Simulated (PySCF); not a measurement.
Electron correlation in Po³⁹⁺ (polonium, charge +39)

Starting occupation: [Kr] 4d9, 4d3/2 with m_j = -3/2, -1/2, +1/2, +3/2, 4d5/2 with m_j = -3/2, -1/2, +1/2, +3/2, +5/2. Calculation: PySCF 2.14, in an even-tempered Gaussian basis (16 s from 4.6 bohr⁻², ratio 2.8; 14 p from 5.9 bohr⁻², ratio 2.8; 9 d from 5.9 bohr⁻², ratio 2.8; 3 f from 27 bohr⁻², ratio 3); X2C-1e with screened-nucleus spin-orbit coupling, Gaussian nucleus. Frozen: [Ar] 3d10; 17 electrons correlated; the 90 highest virtual spinors left out.

MP2 pair energies summed by pair of shells (mhartree):

```tsv
pair	energy	share (%)
4d3/2-4d5/2	-90.71	24.8
4d5/2-4d5/2	-51.86	14.2
4d5/2-4p3/2	-46.65	12.7
4d3/2-4d3/2	-36.41	9.9
4d3/2-4p3/2	-34.50	9.4
4d5/2-4s1/2	-15.44	4.2
4d5/2-4p1/2	-15.30	4.2
4p1/2-4p3/2	-14.86	4.1
4p3/2-4p3/2	-14.23	3.9
4d3/2-4s1/2	-12.49	3.4
4d3/2-4p1/2	-11.45	3.1
4p3/2-4s1/2	-10.17	2.8
4p1/2-4s1/2	-5.04	1.4
4p1/2-4p1/2	-4.21	1.1
4s1/2-4s1/2	-3.01	0.8
```

Total MP2 correlation energy: -366.33 mhartree.

At this charge the one-electron X2C treatment keeps the bare 1/r₁₂, with no two-electron picture change or Breit term. The effect here is smaller than on the frozen 1s shell.
